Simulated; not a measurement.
A nudged elastic band was laid between two geometries of CH$_{8}$GeInP (12 atoms, charge 0, multiplicity 1).

Method: RKS PBE-D4/def2-SVP.

```json
{"movable images": "7", "climbing image": "yes", "spring": "5.0 eV/Å²", "optimiser": "quadratic models (default)", "start path": "through a guess of the saddle point", "force threshold": "0.05 eV/Å", "iteration limit": "60", "end points": "relaxed"}
```

Image 0:

```xyz
12
Properties=species:S:1:pos:R:3
P -1.696 1.318 -2.101
In 0.638 0.850 -1.219
C 0.828 0.542 0.942
Ge 0.137 -1.209 1.510
H -2.274 0.301 -1.256
H -1.526 0.420 -3.216
H 2.019 0.857 -2.293
H 0.238 1.330 1.455
H 1.890 0.640 1.242
H -1.373 -1.320 1.162
H 0.886 -2.353 0.767
H 0.310 -1.431 3.041
```

Image 8:

```xyz
12
Properties=species:S:1:pos:R:3
P -1.785 0.428 -2.321
In 0.528 0.524 -1.280
C 0.659 0.477 0.904
Ge 0.310 -1.311 1.647
H -2.325 1.384 -1.387
H -1.464 1.436 -3.301
H 1.949 0.456 -2.301
H -0.096 1.177 1.319
H 1.668 0.814 1.217
H -1.136 -1.758 1.295
H 1.299 -2.352 1.046
H 0.470 -1.327 3.195
```

**Question.** Which bonds break or form, and what moves?

**Answer.** No bond is made or broken. The height of P1 over the plane of its neighbours goes from -0.90 to 0.90 Å.

**Question.** What energy profile does the band end with?

**Answer.** The run converged. The highest image is number 2 of 0 to 8, 13.6 kcal/mol above the first end and 13.5 kcal/mol above the last; the last end lies 0.1 kcal/mol above the first. A vibrational analysis at the climbing image gives one clearly imaginary mode, 467i cm⁻¹: a first-order saddle point.

| image | path coordinate (Å) | energy (kcal/mol) | height of P1 over the plane of its neighbours (Å) |
| --- | --- | --- | --- |
| 0 | 0.00 | 0.0 | -0.90 |
| 1 | 0.59 | 3.7 | -0.64 |
| 2 | 1.18 | 13.6 | -0.01 |
| 3 | 1.62 | 6.7 | 0.49 |
| 4 | 2.07 | 0.6 | 0.83 |
| 5 | 2.52 | 0.1 | 0.89 |
| 6 | 2.96 | 0.1 | 0.89 |
| 7 | 3.41 | 0.1 | 0.90 |
| 8 | 3.85 | 0.1 | 0.90 |

**Question.** What is the geometry of the highest image?

**Answer.** 
```xyz
12
Properties=species:S:1:pos:R:3:forces:R:3
P -1.421 0.658 -2.047 0.00 0.00 0.00
In 0.849 0.791 -1.182 0.00 0.00 0.00
C 0.923 0.504 0.972 -0.01 0.00 0.01
Ge 0.111 -1.194 1.549 0.00 0.01 0.00
H -2.600 0.414 -1.297 0.00 0.00 0.00
H -1.838 0.786 -3.396 0.00 0.00 0.00
H 2.034 1.065 -2.406 0.00 0.00 0.00
H 0.372 1.346 1.438 0.00 0.00 0.00
H 1.979 0.555 1.301 0.00 0.00 0.00
H -1.384 -1.229 1.136 0.00 0.00 0.00
H 0.840 -2.389 0.874 0.00 0.00 0.00
H 0.212 -1.363 3.093 0.00 0.00 0.00
```

**Question.** What are the harmonic wavenumbers there?

**Answer.** 467i, 20, 72, 97, 126, 263, 316, 354, 409, 422, 447, 474, 591, 626, 671, 814, 850, 859, 937, 953, 1013, 1323, 1762, 2054, 2075, 2085, 2435, 2474, 3007, 3083 cm⁻¹.

Run time: 15 min on 2 threads of Arm Neoverse N1, on a shared host, peak memory 0.2 GiB.
